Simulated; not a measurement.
Nb VI, configuration [Ar] 3d10 4s2 4p5 4d1 (not the ground configuration). Method: scalar-relativistic Kohn-Sham, r2SCAN, spin-polarised, spherical densities, finite nucleus; open shells are filled with parallel spins first (spin-orbit coupling, left out, can overturn this in heavy ions); meta-GGA in the generalised Kohn-Sham scheme; Fermi nuclear charge, rms radius 4.324 fm; computed with a radial shooting solver on a logarithmic mesh with Libxc functionals.

Normalised radial functions P(r) = r R(r), r in bohr:

r         4p down    4d up
0.001227   0.0007   0.0000
0.001598   0.0011   0.0000
0.002081   0.0017   0.0000
0.002709   0.0028   0.0000
0.003528   0.0045   0.0000
0.004593   0.0072   0.0001
0.005981   0.0115   0.0001
0.007788   0.0184   0.0003
0.01014    0.0290   0.0005
0.01321    0.0454   0.0011
0.0172     0.0697   0.0023
0.02221    0.1033   0.0046
0.02892    0.1501   0.0092
0.03766    0.2087   0.0181
0.04904    0.2734   0.0343
0.06386    0.3291   0.0627
0.08315    0.3485   0.1090
0.1083     0.2954   0.1779
0.141      0.1397   0.2683
0.1836    -0.1121   0.3660
0.239     -0.3867   0.4379
0.3113    -0.5436   0.4348
0.4053    -0.4403   0.3077
0.5278    -0.0455   0.0425
0.6872     0.4968  -0.3176
0.8948     0.9291  -0.6711
1.165      1.0283  -0.8813
1.517      0.7914  -0.8576
1.976      0.4246  -0.6259
2.572      0.1507  -0.3332
3.35       0.0323  -0.1203
4.362      0.0037  -0.0264

4p down: eigenvalue -94.880 eV, 2 radial nodes at r = 0.165, 0.540 bohr, <r> = 1.22 bohr, 90 % of the charge inside 1.78 bohr. 4d up: eigenvalue -59.237 eV, 1 radial node at r = 0.546 bohr, <r> = 1.49 bohr, 90 % of the charge inside 2.23 bohr.

The run behind this needed 0.25 s of wall time on one thread (processor not recorded).
